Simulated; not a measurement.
The numbers below are computed, except where a source is named.
All-electron atom: Hs+ in [Rn] 5f14 6d5 7s2 (the NIST ground configuration).

Code: a radial shooting solver on a logarithmic mesh with Libxc functionals. Model: scalar-relativistic Kohn-Sham, PBEsol, spin-polarised, spherical densities, finite nucleus; open shells are filled with parallel spins first (spin-orbit coupling, left out, can overturn this in heavy ions); Fermi nuclear charge, rms radius 5.97 fm (estimated from 0.836 A^(1/3) + 0.57 fm).

Energy parts (eV):
total: -1156903.67
kinetic: 1485584.31
electron-nucleus: -3041696.42
Hartree: 416264.60
exchange-correlation: -17056.14

Orbitals (lengths in bohr, moments of r in powers of bohr; r(90%) holds 90 % of the orbital's charge):
orbital,occ.,eigenvalue (eV),<r>,<r^2>,r(90%)
1s up,1,-174080.6,0.01051,0.0001599,0.0199
1s down,1,-174080.6,0.01051,0.0001599,0.0199
2s up,1,-34816.10,0.04410,0.002336,0.0696
2s down,1,-34815.97,0.04410,0.002335,0.0696
2p up,3,-26834.49,0.04359,0.002341,0.0717
2p down,3,-26834.36,0.04359,0.002341,0.0717
3s up,1,-9236.509,0.1147,0.01512,0.169
3s down,1,-9236.457,0.1147,0.01512,0.169
3p up,3,-7094.449,0.1232,0.01764,0.185
3p down,3,-7094.396,0.1232,0.01764,0.185
3d up,5,-5688.638,0.1133,0.01498,0.175
3d down,5,-5688.544,0.1133,0.01498,0.175
4s up,1,-2583.920,0.2450,0.06775,0.350
4s down,1,-2583.810,0.2450,0.06775,0.350
4p up,3,-1889.534,0.2720,0.08401,0.392
4p down,3,-1889.432,0.2720,0.08401,0.392
4d up,5,-1354.150,0.2809,0.09059,0.413
4d down,5,-1354.029,0.2808,0.09058,0.413
4f up,7,-841.6482,0.2679,0.08289,0.408
4f down,7,-841.5341,0.2679,0.08288,0.408
5s up,1,-647.7085,0.4873,0.2656,0.685
5s down,1,-647.4490,0.4874,0.2656,0.685
5p up,3,-419.1019,0.5601,0.3520,0.793
5p down,3,-418.8733,0.5601,0.3520,0.793
5d up,5,-227.9617,0.6370,0.4600,0.920
5d down,5,-227.7286,0.6367,0.4594,0.919
5f up,7,-52.9303,0.8038,0.7604,1.23
5f down,7,-52.3620,0.7979,0.7472,1.22
6s up,1,-114.9988,1.027,1.176,1.45
6s down,1,-113.8143,1.021,1.162,1.44
6p up,3,-57.8372,1.294,1.879,1.86
6p down,3,-55.5841,1.282,1.845,1.84
6d up,5,-15.2736,1.936,4.331,2.92
6d down,0,-12.3385,1.988,4.633,3.06
7s up,1,-16.6104,2.557,7.325,3.68
7s down,1,-14.2220,2.669,8.016,3.88

The highest occupied level is 7s down at -14.222 eV. Spin moment in Bohr magnetons: 5. The spin density at the nucleus is -5.4 e/bohr^3 (1s -0.5, 2s -8.9, 3s 3.0, 4s 4.8, 5s 0.9, 6s -153.2, 7s 148.4). For comparison, the ionisation energy in NIST's Atomic Spectra Database is 18.2 eV (semi-empirical). In exact Kohn-Sham theory the highest level is minus the ionisation energy, but local and semilocal functionals leave it too shallow, through self-interaction and a potential that decays too fast; potentials with the right tail come closer. Summed over all electrons, <r^2> = 71.31 bohr^2, which gives a Langevin (diamagnetic) susceptibility term of -56.5 x 10^-6 cm^3/mol.

Time and hardware: the calculation behind this took 0.46 s on one thread (processor not recorded).
